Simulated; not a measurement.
Results of a calculation; reference values are marked as such.
Question: The actinium ion Ac6+ is in [Hg] 6p(1/2: 2, 3/2: 1). Code: a radial shooting solver on a logarithmic mesh with Libxc functionals. Model: Dirac Kohn-Sham, PBE, spin-unpolarised, spherical densities, finite nucleus; Fermi nuclear charge, rms radius of each element as measured or else 0.836 A^(1/3) + 0.57 fm. Sub-shells are occupied by j as written (lower j first in brackets). One electron is removed from 6p1/2, 5d5/2, 6s1/2, 6p3/2 in turn, with full relaxation. Which removal costs least, and what does each cost?

Answer: 6p3/2 79.500 eV; 6p1/2 88.590 eV; 6s1/2 105.86 eV; 5d5/2 149.47 eV. The 6p3/2 electron leaves first.

Time and hardware: 5 timed runs behind this needed 0.18 to 0.19 s of wall time each (median 0.18 s), on one thread (processor not recorded).
